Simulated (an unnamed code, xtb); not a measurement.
System: HgI, net charge 1, singlet state. SMILES: [I][Hg+]

Atoms: Hg1, I2. Bonds: Hg1-I2.

Optimised bond lengths (Å) and angles (degrees) at several levels: GFN-FF with xtb; GFN1-xTB with xtb; wB97X-V/def2-TZVP with the unnamed code.

```tsv
coordinate	GFN-FF	GFN1-xTB	wB97X-V/def2-TZVP
Hg1-I2	2.821	2.606	2.549
```
